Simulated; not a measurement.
`C[O][Hf]([NH2])([OH])[OH]` + `[OH][Al]([F])[O][SiH3]` → `C[O][Hf]([NH2])([OH])[O][SiH3]` + `[OH][Al]([OH])[F]`  (redistribution)

Computed with an electronic-structure code on PBE0-D4/def2-TZVP structures; ΔE is electronic, products minus reactants. CCSD(T)/CBS is the MP2 limit (def2-TZVPP, def2-QZVPP) plus CCSD(T) − MP2 in def2-TZVPP, frozen cores. DFT in def2-TZVPP. B3LYP here is the variant with VWN-RPA as its local correlation; programs differ in this. HSE06 is defined as in plane-wave codes. Elements past krypton have def2 core potentials. For Hf outer-core shells are correlated without core-valence functions, which leaves a few kJ/mol of doubt a bond. One conformer a species, not always the lowest.

```json
{"level": "LDA (SPW92)", "ΔE (kcal/mol)": "-2.4", "difference from CCSD(T)/CBS": "0.3"}
{"level": "PBE-D4", "ΔE (kcal/mol)": "-3.0", "difference from CCSD(T)/CBS": "-0.3"}
{"level": "revPBE-D4", "ΔE (kcal/mol)": "-3.3", "difference from CCSD(T)/CBS": "-0.6"}
{"level": "BLYP-D4", "ΔE (kcal/mol)": "-2.8", "difference from CCSD(T)/CBS": "-0.1"}
{"level": "B97M-V", "ΔE (kcal/mol)": "-2.9", "difference from CCSD(T)/CBS": "-0.2"}
{"level": "PBE0-D4", "ΔE (kcal/mol)": "-2.7", "difference from CCSD(T)/CBS": "0.0"}
{"level": "B3LYP-D4", "ΔE (kcal/mol)": "-2.5", "difference from CCSD(T)/CBS": "0.2"}
{"level": "r2SCANh-D4", "ΔE (kcal/mol)": "-2.5", "difference from CCSD(T)/CBS": "0.2"}
{"level": "r2SCAN0-D4", "ΔE (kcal/mol)": "-2.4", "difference from CCSD(T)/CBS": "0.3"}
{"level": "HSE06-D4", "ΔE (kcal/mol)": "-2.7", "difference from CCSD(T)/CBS": "0.0"}
{"level": "BHLYP-D4", "ΔE (kcal/mol)": "-2.2", "difference from CCSD(T)/CBS": "0.5"}
{"level": "CAM-B3LYP-D4", "ΔE (kcal/mol)": "-2.2", "difference from CCSD(T)/CBS": "0.5"}
{"level": "ωB97M-V", "ΔE (kcal/mol)": "-2.5", "difference from CCSD(T)/CBS": "0.2"}
{"level": "B2PLYP", "ΔE (kcal/mol)": "-2.7", "difference from CCSD(T)/CBS": "0.0"}
{"level": "PBE-QIDH", "ΔE (kcal/mol)": "-2.8", "difference from CCSD(T)/CBS": "-0.1"}
{"level": "PBE", "ΔE (kcal/mol)": "-2.8", "difference from CCSD(T)/CBS": "-0.1"}
{"level": "revPBE", "ΔE (kcal/mol)": "-3.0", "difference from CCSD(T)/CBS": "-0.3"}
{"level": "BLYP", "ΔE (kcal/mol)": "-2.6", "difference from CCSD(T)/CBS": "0.1"}
{"level": "PBE0", "ΔE (kcal/mol)": "-2.5", "difference from CCSD(T)/CBS": "0.2"}
{"level": "B3LYP", "ΔE (kcal/mol)": "-2.3", "difference from CCSD(T)/CBS": "0.4"}
{"level": "r2SCANh", "ΔE (kcal/mol)": "-2.4", "difference from CCSD(T)/CBS": "0.3"}
{"level": "r2SCAN0", "ΔE (kcal/mol)": "-2.2", "difference from CCSD(T)/CBS": "0.5"}
{"level": "HSE06", "ΔE (kcal/mol)": "-2.5", "difference from CCSD(T)/CBS": "0.2"}
{"level": "BHLYP", "ΔE (kcal/mol)": "-1.9", "difference from CCSD(T)/CBS": "0.8"}
{"level": "CAM-B3LYP", "ΔE (kcal/mol)": "-2.0", "difference from CCSD(T)/CBS": "0.7"}
{"level": "LC-ωPBE", "ΔE (kcal/mol)": "-2.1", "difference from CCSD(T)/CBS": "0.6"}
{"level": "RPA@PBE/def2-TZVPP", "ΔE (kcal/mol)": "-3.6", "difference from CCSD(T)/CBS": "-0.9"}
{"level": "HF/def2-SVP", "ΔE (kcal/mol)": "-0.4", "difference from CCSD(T)/CBS": "2.3"}
{"level": "MP2/def2-SVP", "ΔE (kcal/mol)": "-2.4", "difference from CCSD(T)/CBS": "0.3"}
{"level": "CCSD/def2-SVP", "ΔE (kcal/mol)": "-2.2", "difference from CCSD(T)/CBS": "0.5"}
{"level": "CCSD(T)/def2-SVP", "ΔE (kcal/mol)": "-2.4", "difference from CCSD(T)/CBS": "0.3"}
{"level": "HF/def2-TZVPP", "ΔE (kcal/mol)": "-1.7", "difference from CCSD(T)/CBS": "1.0"}
{"level": "MP2/def2-TZVPP", "ΔE (kcal/mol)": "-3.5", "difference from CCSD(T)/CBS": "-0.8"}
{"level": "SCS-MP2/def2-TZVPP", "ΔE (kcal/mol)": "-3.2", "difference from CCSD(T)/CBS": "-0.5"}
{"level": "CCSD(T)/def2-TZVPP", "ΔE (kcal/mol)": "-3.4", "difference from CCSD(T)/CBS": "-0.7"}
{"level": "HF/def2-QZVPP", "ΔE (kcal/mol)": "-1.6", "difference from CCSD(T)/CBS": "1.1"}
{"level": "MP2/def2-QZVPP", "ΔE (kcal/mol)": "-3.0", "difference from CCSD(T)/CBS": "-0.3"}
{"level": "SCS-MP2/def2-QZVPP", "ΔE (kcal/mol)": "-2.8", "difference from CCSD(T)/CBS": "-0.1"}
{"level": "MP2/CBS(def2)", "ΔE (kcal/mol)": "-2.8", "difference from CCSD(T)/CBS": "-0.1"}
{"level": "CCSD/CBS(def2)", "ΔE (kcal/mol)": "-2.3", "difference from CCSD(T)/CBS": "0.4"}
{"level": "CCSD(T)/CBS", "ΔE (kcal/mol)": "-2.7", "difference from CCSD(T)/CBS": "0"}
```

Largest T1 diagnostic among the species: 0.015.

In def2-TZVPP, CCSD(T) changes the Hartree–Fock value by −1.7 kcal/mol (the triples alone add −0.3 kcal/mol) and MP2 changes it by −1.8 kcal/mol. Leaving LDA and LC-ωPBE aside and taking each functional with its dispersion term where it has one, the values spread over 1.1 kcal/mol, from revPBE-D4 to BHLYP-D4.

CCSD(T)/CBS has its own doubt, a few kJ/mol and more with outer-core shells, so smaller differences from it don't rank the levels.

Wall times of runs on species here (6 to 16 atoms): BLYP-D4/def2-TZVPP single point (4 runs), 1.4 to 2.9 s each on 2 to 4 threads, plus one NVIDIA H100 GPU for 2 of the runs; BHLYP-D4/def2-TZVPP single point (4 runs), 2.1 to 2.9 s each on 2 to 4 threads, plus one NVIDIA H100 GPU for 2 of the runs; CAM-B3LYP-D4/def2-TZVPP single point (4 runs), 2.3 to 3 s each on 2 to 4 threads, plus one NVIDIA H100 GPU for 2 of the runs; r2SCAN0-D4/def2-TZVPP single point (4 runs), 2.5 to 4.2 s each on 2 to 4 threads, plus one NVIDIA H100 GPU for 2 of the runs; MP2/def2-QZVPP single point (4 runs), 3.8 to 13 s each on 2 to 4 threads, plus one NVIDIA H100 GPU for 2 of the runs; PBE0-D4/def2-TZVP vibrational analysis (4 runs), 79 s to 2.5 min each on 2 to 4 threads, plus one NVIDIA H100 GPU for 2 of the runs. They ran on AMD EPYC 7R13 or Arm Neoverse V2 (where recorded). Some hosts and some GPUs were shared, so the times are rough. The program was a development build.
